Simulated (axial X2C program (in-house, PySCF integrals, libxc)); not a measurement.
Which molecule has these constants?

All values come from calculations with an in-house relativistic program for diatomic molecules, spin-free (one-electron X2C) or two-component (2c: spin–orbit coupling with atomic mean-field Coulomb and Gaunt terms, which also bring small scalar terms), in Dyall basis sets with cores contracted in-house; open shells are unrestricted.

A two-component PBE0 calculation in a Dyall 3-zeta basis gave Re = 2.401 Å, ωe = 310.4 cm⁻¹, dipole magnitude 4.01 D, Ω = 3/2.

Task: Which molecule is it?
A. TiF
B. TiCl
C. TiI
D. TiBr
E. TiAt

Result: D. The others have TiI 2.619 Å and 256.0 cm⁻¹ (Ω = 3/2); TiCl 2.253 Å and 410.4 cm⁻¹ (Ω = 3/2); TiF 1.773 Å and 709.3 cm⁻¹ (Ω = 3/2); TiAt 2.715 Å and 223.5 cm⁻¹ (Ω = 3/2).

Each entry is the lowest single determinant of a limited PBE0 search at one distance. De goes to single-determinant-based atoms at the same level (for ions the charge split of lowest energy) and is withheld (n/a) where an atom does not fit its ground term or J level. Main or longest-lived isotopes. One determinant is a doubtful description, or other states lie close, for TiBr, TiI, TiCl, TiF, TiAt; these need not be ground states, and all values refer to the states named. With several unpaired electrons the Ω given is that of one determinant, not necessarily of the lowest component. The functionals have no current term, which raises determinants with orbital currents.

Cost: 5 timed runs behind this (inputs of 2 atoms) needed 6.7 to 15 s of wall time each (median 9.4 s), on one thread of Arm Neoverse V1 or Intel Xeon at 2.3 GHz. The hosts were shared with other jobs.
